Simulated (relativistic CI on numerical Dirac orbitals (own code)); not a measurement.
At¹⁹⁺: q coefficients and field-shift factors

Calculated at this level of theory: Dirac-Coulomb-Breit CI, KLI orbitals optimised for each configuration, derivatives by finite differences, unscaled Slater integrals, QED left out (own radial code, finite nucleus).

Configuration list (outside the closed core [Kr] 4d10): 4f¹⁴5s²5p⁴, 4f¹⁴5s5p⁵, 4f¹⁴5s²5p³5d, 4f¹⁴5p⁶, 4f¹⁴5s5p⁴5d, 4f¹³5s²5p⁵. Double excitations out of closed p, d and f shells are left out; levels of such configurations are missing from the list, as are those of other unlisted configurations, and high levels can miss mixing partners.

With x = (α/α₀)² − 1 an excitation energy changes as ω = ω₀ + qx; K = 2q/ω₀ is the relative enhancement. Terms are leading LS components, so labels can repeat. The field-shift factor is F = δν/δ⟨r²⟩ for the transition from the lowest level.

Lowest level 4f¹⁴5s²5p⁴ ³P2.

```
            Level  ω₀ (cm⁻¹)  q (cm⁻¹)  F (GHz/fm²)
   4f¹⁴5s²5p⁴ ¹S0      41699      3644        -2.12
   4f¹⁴5s²5p⁴ ³P1     289961    398400         -122
   4f¹⁴5s²5p⁴ ¹D2     310751    396400         -121
   4f¹⁴5s²5p⁴ ³P0     618176    794700         -252
4f¹⁴5s²5p³5d ³F°2     642511     42630          -33
4f¹⁴5s²5p³5d ⁵D°1     650257     65600        -94.5
4f¹⁴5s²5p³5d ³P°0     655891     27260         25.1
4f¹⁴5s²5p³5d ³F°3     658341     29560         26.4
   4f¹⁴5s5p⁵ ³P°2     680866    260400         -596
4f¹⁴5s²5p³5d ³F°4     701536     76360         29.7
4f¹⁴5s²5p³5d ³P°1     758763    240200         -454
4f¹⁴5s²5p³5d ³D°3     764116     93460         21.9
   4f¹⁴5s5p⁵ ³P°2     764681    288400         -593
```

At this charge energies of transitions that change n are usually good to better than 1 %, and those within a shell (Δn = 0) to a few per cent.

(1) Which transition from the lowest level has the largest |K|?

Results:

(1) 4f¹⁴5s²5p⁴ ³P1 at 289961 cm⁻¹, K = 2.75.
